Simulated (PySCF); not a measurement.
BaCl, doublet, geometry from GFN2-xTB (such geometries of metal compounds can be far from the true shape) (the spin is typed, not shown lowest) (core potentials on Ba). Base run: DF-SVWN5/def2-TZVPD (PySCF).

PySCF was given this input:
```python
from pyscf import gto, scf, dft
import numpy

mol = gto.M(
    atom='''
Ba   -0.000000   -0.000000   -0.585540
Cl    0.000000    0.000000    1.928839
''',
    basis='def2-tzvpd',
    ecp={'Ba': 'def2-tzvpd'},
    charge=0,
    spin=1,
    verbose=4,
)
print('smallest overlap eigenvalue', numpy.linalg.eigvalsh(mol.intor('int1e_ovlp'))[0])

mf = dft.UKS(mol)
mf.xc = 'lda,vwn'
mf = mf.density_fit(auxbasis='def2-universal-jkfit')
mf.kernel()
mf.analyze()
```

The base run was repeated with changes; each row names its change, and settings that it needs were set with it.

| change | ΔE vs base (µEh) | basis functions | orbitals kept | dipole (D) | SCF cycles | outcome |
|---|---|---|---|---|---|---|
| base | 0.0 | 86 | 86 | 4.20 | 10 | converged |
| remove_linear_dep_ threshold = 1e-8 | 0.0 | 86 | 86 | 4.20 | 10 | converged |
| remove_linear_dep_ threshold = 1e-3 | 0.0 | 86 | 86 | 4.20 | 10 | converged |
| remove_linear_dep_ threshold = 1e-2 | - | 86 | - | - | 50 | not converged |
| remove_linear_dep_ threshold = 1e-6 | 0.0 | 86 | 86 | 4.20 | 10 | converged |
| remove_linear_dep_ threshold = 1e-5 | 0.0 | 86 | 86 | 4.20 | 10 | converged |
| cart = on | -2708 | 98 | 98 | 4.19 | 10 | converged |
| remove_linear_dep_ threshold = 1e-4 | 0.0 | 86 | 86 | 4.20 | 10 | converged |

Open shells are given as the SCF converged; they aren't shown to be the lowest states, and a large step between rows can be another state.
